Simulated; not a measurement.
Isolated molecules relaxed with PBE0-D4/def2-TZVP; ΔE leaves out vibrations. CCSD(T)/CBS adds triple-zeta CCSD(T) − MP2 to the extrapolated MP2 energy (def2 sets, frozen cores). DFT in def2-TZVPP. B3LYP here is the variant with VWN-RPA as its local correlation; programs differ in this. Each species was taken in one conformer, which may not be the lowest.

Reaction (formal exchange of groups at the Si–F bond): `CO[SiH](N)F` + `C=C[SiH](N)OC` → `CO[Si@@H](N)[Si@@H](N)OC` + `C=CF`

| level | ΔE (eV) | difference from CCSD(T)/CBS |
| --- | --- | --- |
| PBE-D4 | 2.33 | -0.48 |
| r2SCAN-D4 | 2.64 | -0.17 |
| PBE0-D4 | 2.50 | -0.31 |
| B3LYP-D4 | 2.61 | -0.20 |
| ωB97X-V | 2.62 | -0.19 |
| HF/def2-TZVPP | 2.98 | 0.17 |
| SCS-MP2/def2-TZVPP | 2.88 | 0.07 |
| CCSD(T)/def2-TZVPP | 2.75 | -0.06 |
| HF/def2-QZVPP | 3.01 | 0.20 |
| SCS-MP2/def2-QZVPP | 2.92 | 0.11 |
| CCSD(T)/CBS | 2.81 | 0 |

Largest T1 diagnostic among the species: 0.012.

From PBE to PBE0 (25 % exact exchange), in def2-TZVPP and without D4, ΔE moves by +0.17 eV. The D4 term adds −0.06 eV with B3LYP and −0.04 eV with PBE0; it sums over pairs of atoms, weighted by their polarisabilities, and B3LYP, whose exchange is more repulsive, gets the larger term.

CCSD(T)/CBS has its own doubt, a few kJ/mol and more with outer-core shells, so smaller differences from it don't rank the levels.

Wall times of runs on species here (6 to 20 atoms): wB97X-V/def2-TZVPP single point (4 runs), 3.3 to 27 s each on 2 to 4 threads, plus one NVIDIA H100 GPU for 2 of the runs; PBE0-D4/def2-TZVP vibrational analysis (2 runs), 30 to 87 s each on 2 to 4 threads. The processor was AMD EPYC 7R13 (where recorded). Some hosts and some GPUs were shared with other jobs. The program was a development build.
